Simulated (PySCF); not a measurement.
cis-(1R,2R)-1-ethenyl-2-methylcyclopropane (C₆H₁₀), SMILES C=C[C@H]1C[C@H]1C. Atoms are numbered in the order given.

```xyz
16

C      1.9044    -0.9915     0.3364
C      1.1348    -0.0702     0.9253
C      0.2293     0.8975     0.2540
C     -0.1248     0.8189    -1.2094
C     -1.1830     0.5107    -0.1842
C     -1.7119    -0.8939    -0.0163
H      1.9496    -1.0971    -0.7514
H      2.5242    -1.6729     0.9250
H      1.1462    -0.0037     2.0209
H      0.2968     1.9088     0.6719
H      0.2693    -0.0233    -1.7854
H     -0.1863     1.7529    -1.7743
H     -1.9323     1.2943    -0.0245
H     -2.1569    -1.0373     0.9823
H     -0.9121    -1.6400    -0.1336
H     -2.4911    -1.1106    -0.7656
```

Geometry optimised at B3LYP-D3(BJ)/def2-SVP. Other conformers were not sampled.

Level of theory: PBE/def2-TZVP (PySCF).

Atomic charges (e):

```csv
atom,meta-Löwdin,Löwdin,IAO
C1,-0.28,?,-0.34
C2,-0.10,?,-0.13
C3,-0.11,?,-0.15
C4,-0.25,?,-0.30
C5,-0.08,-0.23,-0.12
C6,-0.35,-0.30,-0.43
H7,0.11,0.12,0.14
H8,0.12,0.12,0.15
H9,0.11,?,0.14
H10,0.12,?,0.15
H11,0.12,0.13,0.14
H12,0.12,0.13,0.15
H13,0.11,0.15,0.14
H14,0.12,0.13,0.14
H15,0.12,0.13,0.15
H16,0.12,0.13,0.15
```

### Question
Fill in the missing entries. (An estimate is asked for; the answer gives what the named calculation found.)

### Answer

- C1, Löwdin: -0.22
- C2, Löwdin: -0.19
- C3, Löwdin: -0.20
- C4, Löwdin: -0.20
- H9, Löwdin: 0.15
- H10, Löwdin: 0.15

### Question
Give the Mayer and Wiberg (Löwdin basis) orders of the bonds. (Estimate from the structure and the level; the computed values follow.)

### Answer

```json
[
 {"bond": "C1–C2", "Mayer": "1.94", "Wiberg": "2.15"},
 {"bond": "C2–C3", "Mayer": "1.04", "Wiberg": "1.23"},
 {"bond": "C3–C4", "Mayer": "0.98", "Wiberg": "1.20"},
 {"bond": "C3–C5", "Mayer": "0.90", "Wiberg": "1.12"},
 {"bond": "C4–C5", "Mayer": "0.97", "Wiberg": "1.22"},
 {"bond": "C5–C6", "Mayer": "1.02", "Wiberg": "1.27"},
 {"bond": "C1–H7", "Mayer": "0.94", "Wiberg": "0.89"},
 {"bond": "C1–H8", "Mayer": "0.95", "Wiberg": "0.89"},
 {"bond": "C2–H9", "Mayer": "0.95", "Wiberg": "0.82"},
 {"bond": "C3–H10", "Mayer": "0.94", "Wiberg": "0.80"},
 {"bond": "C4–H11", "Mayer": "0.95", "Wiberg": "0.86"},
 {"bond": "C4–H12", "Mayer": "0.95", "Wiberg": "0.87"},
 {"bond": "C5–H13", "Mayer": "0.95", "Wiberg": "0.81"},
 {"bond": "C6–H14", "Mayer": "0.96", "Wiberg": "0.90"},
 {"bond": "C6–H15", "Mayer": "0.96", "Wiberg": "0.89"},
 {"bond": "C6–H16", "Mayer": "0.96", "Wiberg": "0.90"}
]
```
